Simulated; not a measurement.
`C#[C][GaH2]` + `F[SiH2]F` → `C#C[SiH](F)F` + `[GaH3]` at 600 K and 1 bar (formal exchange of groups at a C–Ga bond).

Computed with an electronic-structure code on PBE0-D4/def2-TZVP structures; ΔE is electronic, products minus reactants. CCSD(T)/CBS adds triple-zeta CCSD(T) − MP2 to the extrapolated MP2 energy (def2 sets, frozen cores). This one scheme is used for every species. For Ga outer-core shells are correlated without core-valence functions, which leaves a few kJ/mol of doubt a bond. Scalar relativity is left out up to krypton.

```csv
species,CCSD(T)/CBS energy (Eh),H − E (kJ/mol),S (J/(mol·K))
`C#[C][GaH2]`,-2001.76834,123.9,343.1
`F[SiH2]F`,-489.99391,92.8,309.1
`C#C[SiH](F)F`,-566.05448,139.3,390.9
`[GaH3]`,-1925.70545,74.9,253.2
```

H − E and S are ideal-gas, rigid-rotor, harmonic terms from PBE0-D4/def2-TZVP. 1 Eh = 2625.50 kJ/mol, R = 8.31446 J/(mol·K).

Question: By hand: ΔE, ΔH, ΔS and ΔG.

Answer: ΔE = (-566.05448) + (-1925.70545) − (-2001.76834) − (-489.99391) = 0.00232 Eh = 6.1 kJ/mol. Δ(H − E) = 139.3 + 74.9 − 123.9 − 92.8 = -2.5, so ΔH = 3.6 kJ/mol. ΔS = 390.9 + 253.2 − 343.1 − 309.1 = -8.1 J/(mol·K). ΔG = 3.6 − 600 × (-8.1)/1000 = 8.5 kJ/mol.

Question: By hand: the equilibrium constant, and the temperature at which ΔG would vanish if ΔH and ΔS stayed fixed.

Answer: log₁₀ K = −ΔG/(RT ln 10) = -0.7. ΔH and −TΔS have one sign here, so there is no such temperature. One of them is within its doubt of zero, so this could turn.

TΔS isn't small against ΔH here. A doubt of 5 kJ/mol in ΔE shifts log₁₀ K by 0.4 here. These are equilibria of isolated gas molecules and say nothing of rates. Largest T1 diagnostic: 0.014 (customary marks: 0.02 for closed shells, 0.045 for open ones).

Wall times of runs on species here (4 to 7 atoms): PBE0-D4/def2-TZVP relaxation (4 runs), 2.3 to 23 s each; PBE0-D4/def2-TZVP vibrational analysis (4 runs), 4.1 to 67 s each. They ran on 2 to 4 threads of Arm Neoverse V2 (where recorded). Some hosts were shared, and the program was a development build.
